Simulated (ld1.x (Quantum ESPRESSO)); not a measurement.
# beryllium (Be): RRKJ pseudisation with PBEsol, scalar-relativistic reference atom.

```json
{"Element": "Be (Z = 4)", "Generator": "ld1.x (Quantum ESPRESSO) 7.5", "Type": "norm-conserving RRKJ (Kleinman–Bylander form)", "Functional": "PBEsol", "Relativity": "scalar-relativistic", "Frozen core": "[He]", "Valence charge": "2", "Reference configuration": "2s1.5 2p0.5", "Partial waves": "2s (bound): rc 1.30 bohr; 2p (bound): rc 4.20 bohr; 3d channel at 0.5 Ry: rc 4.40 bohr", "Local potential": "the d channel", "Core correction": "a·sin(br)/r model core inside 1.30 bohr", "rho0": "0.001"}
```

All-electron outer shells of the reference configuration (PBEsol, scalar-relativistic, ld1.x):

```json
{"shell": "1s", "level (eV)": "-106.20", "outermost node (bohr)": "–", "outermost maximum (bohr)": "0.27"}
{"shell": "2s", "level (eV)": "-5.85", "outermost node (bohr)": "0.60", "outermost maximum (bohr)": "2.04"}
{"shell": "2p", "level (eV)": "-2.25", "outermost node (bohr)": "–", "outermost maximum (bohr)": "2.28"}
```

Q: Does the generator finish with these settings?

A: No. ld1.x (Quantum ESPRESSO) 7.5 stopped with "compute_chi: n is too large": the Bessel-function wave could not be built (negative determinant in compute_phi), and the routine for χ then failed on it.

Timing: the run behind this lasted 0.04 s of wall time on one thread (processor not recorded).
